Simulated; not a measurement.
Reaction (ligand exchange at the Si–N bond): `C[SiH](S)N[SiH3]` + `FCS` → `FCS[SiH3]` + `C[SiH](N)S`

Calculated with an electronic-structure code (gas phase, PBE0-D4/def2-TZVP geometries, no zero-point term in ΔE). CCSD(T)/CBS is the MP2 limit (def2-TZVPP, def2-QZVPP) plus CCSD(T) − MP2 in def2-TZVPP, frozen cores. Functionals use def2-TZVPP. Each species was taken in one conformer, which may not be the lowest.

`C[SiH](S)N[SiH3]`:

Z-matrix (Å, degrees):
```
C
Si 1 1.860
H 1 1.094 2 111.1
H 1 1.092 2 109.7 3 -119.7
H 1 1.093 2 111.4 3 120.9
S 2 2.144 1 112.6 3 176.9
N 2 1.722 1 107.9 3 -59.5
H 2 1.487 1 111.2 3 63.9
H 6 1.344 2 94.6 1 61.5
Si 7 1.728 2 129.2 1 0.2
H 7 1.010 2 115.7 1 -175.3
H 10 1.489 7 112.5 2 -63.1
H 10 1.485 7 107.6 2 177.2
H 10 1.488 7 111.5 2 57.2
```

`FCS`:

Cartesian coordinates in Å:
```
F 0.342 -0.115 1.486
C -0.181 -0.367 0.240
S 0.810 0.309 -1.087
H -1.194 0.036 0.209
H -0.203 -1.448 0.085
H 0.426 1.586 -0.932
```

`FCS[SiH3]`:

Z-matrix (Å, degrees):
```
C
S 1 1.802
F 1 1.373 2 112.7
H 1 1.092 2 106.5 3 118.9
H 1 1.092 2 110.6 3 -121.1
Si 2 2.139 1 99.5 3 71.8
H 6 1.483 2 112.5 1 -73.7
H 6 1.487 2 108.8 1 47.4
H 6 1.483 2 105.6 1 166.5
```

`C[SiH](N)S`:

Z-matrix (Å, degrees):
```
C
Si 1 1.860
H 1 1.092 2 110.3
H 1 1.094 2 111.0 3 119.5
H 1 1.092 2 110.7 3 -119.8
N 2 1.709 1 107.8 3 178.2
S 2 2.146 1 113.8 3 61.9
H 2 1.493 1 109.0 3 -55.1
H 6 1.006 2 121.8 1 -176.0
H 6 1.006 2 121.3 1 30.1
H 7 1.343 2 94.1 1 -95.6
```

| level | ΔE (kJ/mol) |
| --- | --- |
| PBE-D4 | -3.0 |
| HF/def2-TZVPP | 10.1 |

What does CCSD(T)/CBS give? (Best estimate.)

The program gave: +5.2 kJ/mol. The listed levels differ from it by -8.2, 4.9 kJ/mol.

Largest T1 diagnostic among the species: 0.012.

The D4 term adds +4.4 kJ/mol with B3LYP and +2.8 kJ/mol with PBE0; it sums over pairs of atoms, weighted by their polarisabilities, and B3LYP, whose exchange is more repulsive, gets the larger term.

B3LYP here is the variant with VWN-RPA as its local correlation; programs differ in this.

CCSD(T)/CBS has its own doubt, a few kJ/mol and more with outer-core shells, so smaller differences from it don't rank the levels.

Wall times of runs on species here (6 to 14 atoms): PBE-D4/def2-TZVPP single point (4 runs), 1.4 to 3.2 s each on 2 to 4 threads, plus one NVIDIA H100 GPU for one of the runs; MP2/def2-QZVPP single point (4 runs), 3.7 to 24 s each on 2 to 4 threads, plus one NVIDIA H100 GPU for one of the runs; PBE0-D4/def2-TZVP relaxation (4 runs), 13 to 82 s each on 2 to 4 threads, plus one NVIDIA H100 GPU for one of the runs; PBE0-D4/def2-TZVP vibrational analysis (2 runs), 38 s to 2.3 min each on 2 threads. They ran on various AMD EPYC and Arm Neoverse processors. The hosts and some GPUs were shared with other jobs. The program was a development build.
